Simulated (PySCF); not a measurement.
B(H)2(F)(SH2) (BFH4S), SMILES BF.S (of its parts, which are bonded in the computed structure), neutral, multiplicity 1. Heavy atoms are numbered as in [BH2:1][F:4].[SH2:5]. Hydrogens are named by the atom that carries them.

The structure is a stationary point at B3LYP-D3(BJ)/def2-TZVP.

These are CAM-B3LYP/def2-TZVPD (PySCF) values and carry that method's errors.

Mulliken values depend strongly on the basis, most of all with diffuse functions as here. Atomic charges (e), one atom of each kind:

```
atom      meta-Löwdin    IAO  Mulliken
--------  -----------  -----  --------
B1 (BH2)         0.15   0.18      0.36
H on B1         -0.02  -0.03     -0.06
F4              -0.32  -0.35     -0.31
S5 (SH2)        -0.01   0.00     -0.30
H on S5          0.12   0.11      0.19
```
